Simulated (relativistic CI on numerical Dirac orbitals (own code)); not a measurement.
Radial parameters of Po⁷⁰⁺

Computed by Dirac-Coulomb-Breit CI, orbitals from a KLI potential per configuration, QED by a radiative potential, unscaled Slater integrals (own radial code, finite nucleus).

Slater integrals F^k, G^k are unscaled and averaged over j, outside the closed core [Ne]; ζ comes from projecting the Hamiltonian with its Breit term on Σ l·s of the shell.

- 3s2.3p2: F^2(3p,3p) = 626690, ζ(3p) = 3.5851e+06 cm⁻¹; <r>(3p) = 0.1544, <r^2>(3p) = 0.0277 (bohr units).
- 3s2.3p.3d: ζ(3p) = 3.5834e+06, F^2(3p,3d) = 635120, G^1(3p,3d) = 655310, G^3(3p,3d) = 443260, ζ(3d) = 472160 cm⁻¹; <r>(3p) = 0.1544, <r^2>(3p) = 0.02773, <r>(3d) = 0.1376, <r^2>(3d) = 0.02183 (bohr units).
- 3s.3p3: F^2(3p,3p) = 626540, G^1(3s,3p) = 802450, ζ(3p) = 3.5851e+06 cm⁻¹; <r>(3s) = 0.1559, <r^2>(3s) = 0.02786, <r>(3p) = 0.1544, <r^2>(3p) = 0.02771 (bohr units).

Averages of the first 10 configurations, taken without configuration mixing, which lowers the lowest level and can move excited configurations by several eV; other configurations of the list can lie among them:

| Configuration | Parity | States | Average energy above the lowest level (eV) |
| --- | --- | --- | --- |
| 3s2.3p2 | even | 15 | 886.9 |
| 3s2.3p.3d | odd | 60 | 1466.1 |
| 3s.3p3 | odd | 40 | 1548.4 |
| 3s2.3d2 | even | 45 | 2056.1 |
| 3p4 | even | 15 | 2237.7 |
| 3s.3p2.3d | even | 300 | 2115.6 |
| 3p2.3d2 | even | 675 | 3358.8 |
| 3s.3p.3d2 | odd | 540 | 2693.6 |
| 3p3.3d | odd | 200 | 2792.9 |
| 3s2.3d.4s | even | 20 | 5116.0 |

Time and hardware: the calculation behind this took 0.44 s on one thread (processor not recorded).
